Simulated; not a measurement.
Geometry optimisation, DFT PBEsol, scalar-relativistic, plane waves, PAW.

Input file:

```yaml
crystal:
  lattice:
    - [9.864, 0.0, 0.0]
    - [-4.932, 8.542475, 0.0]
    - [0.0, 0.0, 13.0]
  atoms:
    - { symbol: C, position: [0.0, 0.0, 0.0769231] }
    - { symbol: C, position: [0.1666667, 0.0833333, 0.0769231] }
    - { symbol: C, position: [0.0, 0.25, 0.0769231] }
    - { symbol: C, position: [0.1666667, 0.3333333, 0.0769231] }
    - { symbol: C, position: [0.0, 0.5, 0.0769231] }
    - { symbol: C, position: [0.1666667, 0.5833333, 0.0769231] }
    - { symbol: C, position: [0.0, 0.75, 0.0769231] }
    - { symbol: C, position: [0.1666667, 0.8333333, 0.0769231] }
    - { symbol: C, position: [0.25, 0.0, 0.0769231] }
    - { symbol: C, position: [0.4166667, 0.0833333, 0.0769231] }
    - { symbol: C, position: [0.25, 0.25, 0.0769231] }
    - { symbol: C, position: [0.4166667, 0.3333333, 0.0769231] }
    - { symbol: C, position: [0.25, 0.5, 0.0769231] }
    - { symbol: C, position: [0.4166667, 0.5833333, 0.0769231] }
    - { symbol: C, position: [0.25, 0.75, 0.0769231] }
    - { symbol: C, position: [0.4166667, 0.8333333, 0.0769231] }
    - { symbol: C, position: [0.5, 0.0, 0.0769231] }
    - { symbol: C, position: [0.6666667, 0.0833333, 0.0769231] }
    - { symbol: C, position: [0.5, 0.25, 0.0769231] }
    - { symbol: C, position: [0.6666667, 0.3333333, 0.0769231] }
    - { symbol: C, position: [0.5, 0.5, 0.0769231] }
    - { symbol: C, position: [0.6666667, 0.5833333, 0.0769231] }
    - { symbol: C, position: [0.5, 0.75, 0.0769231] }
    - { symbol: C, position: [0.6666667, 0.8333333, 0.0769231] }
    - { symbol: C, position: [0.75, 0.0, 0.0769231] }
    - { symbol: C, position: [0.9166667, 0.0833333, 0.0769231] }
    - { symbol: C, position: [0.75, 0.25, 0.0769231] }
    - { symbol: C, position: [0.9166667, 0.3333333, 0.0769231] }
    - { symbol: C, position: [0.75, 0.5, 0.0769231] }
    - { symbol: C, position: [0.9166667, 0.5833333, 0.0769231] }
    - { symbol: C, position: [0.75, 0.75, 0.0769231] }
    - { symbol: C, position: [0.9166667, 0.8333333, 0.0769231] }
    - { symbol: "N", position: [0.6344696, 0.6906631, 0.1638462], spin: 1.0 }
magnetization:
  spin_polarized: true
basis:
  ecutwfc: 420.0
kpoints:
  mp_grid: { grid: [2, 2, 1] }
hamiltonian:
  xc: pbesol
  pseudopotentials: { kind: paw, paw: { folder: soft_1 } }
scf:
  occupations: { method: fermi_dirac, width: 0.05 }
  lower_state_search: "off"
relax:
  f_tol: 0.03
  max_steps: 60
  adjacent_minimum: "off"
```

Run as:

```bash
$ dft run input.yaml --threads 4 --pin off --max-ram 10240MiB --backend cpu --events-out ev --progress --plain --runs-dir out
```

**Question.** Where does it end, and by what steps?

**Answer.** The run converged. Limits of this set-up: coarse k mesh, slab without dipole correction, PAW files made for another functional, a typed lattice constant that wasn't relaxed here. After 10 steps the energy has fallen by 3.772 eV; N33 moved furthest, 0.96 Å.

```json
{"step": "0", "energy less start (eV)": "0.0000", "largest force component (eV/Å)": "6.092", "accepted": "yes"}
{"step": "1", "energy less start (eV)": "-1.5132", "largest force component (eV/Å)": "3.073", "accepted": "yes"}
{"step": "2", "energy less start (eV)": "-2.2685", "largest force component (eV/Å)": "1.750", "accepted": "yes"}
{"step": "3", "energy less start (eV)": "-2.5661", "largest force component (eV/Å)": "0.676", "accepted": "yes"}
{"step": "4", "energy less start (eV)": "-2.8078", "largest force component (eV/Å)": "1.264", "accepted": "yes"}
{"step": "5", "energy less start (eV)": "-3.0486", "largest force component (eV/Å)": "1.162", "accepted": "yes"}
{"step": "6", "energy less start (eV)": "-3.6372", "largest force component (eV/Å)": "0.885", "accepted": "yes"}
{"step": "7", "energy less start (eV)": "-3.7621", "largest force component (eV/Å)": "0.221", "accepted": "yes"}
{"step": "8", "energy less start (eV)": "-3.7551", "largest force component (eV/Å)": "0.781", "accepted": "no"}
{"step": "9", "energy less start (eV)": "-3.7705", "largest force component (eV/Å)": "0.057", "accepted": "yes"}
{"step": "10", "energy less start (eV)": "-3.7717", "largest force component (eV/Å)": "0.012", "accepted": "yes"}
```

```xyz
33
Lattice="9.8640 0.0000 0.0000 -4.9320 8.5425 0.0000 0.0000 0.0000 13.0000" Properties=species:S:1:pos:R:3
C -0.017 0.009 0.938
C 1.212 0.719 0.892
C -1.259 2.135 0.909
C -0.024 2.852 0.915
C -2.493 4.274 0.956
C -1.259 4.991 0.954
C -3.724 6.422 1.038
C -2.493 7.128 0.955
C 2.439 0.007 0.914
C 3.673 0.725 0.908
C 1.203 2.141 0.893
C 2.432 2.851 0.938
C -0.024 4.274 0.956
C 1.207 4.981 1.038
C -1.259 6.411 0.954
C -0.024 7.128 0.956
C 4.907 0.007 0.915
C 6.134 0.719 0.893
C 3.673 2.137 0.929
C 4.915 2.851 0.939
C 2.412 4.253 1.065
C 3.673 4.924 1.369
C 1.207 6.421 1.038
C 2.412 7.150 1.064
C 7.364 0.009 0.939
C 8.605 0.723 0.931
C 6.144 2.141 0.893
C 7.371 2.852 0.915
C 4.934 4.253 1.066
C 6.140 4.981 1.039
C 3.673 6.479 1.368
C 4.934 7.149 1.064
N 3.673 5.702 2.588
```

Whether the end is a true minimum wasn't checked by a vibrational analysis.

Time of the run: 4.7 min on 4 threads of Intel(R) Xeon(R) Platinum 8259CL CPU @ 2.50GHz (Skylake/Cascade Lake), with other jobs on the host, peak memory 2.8 GiB.
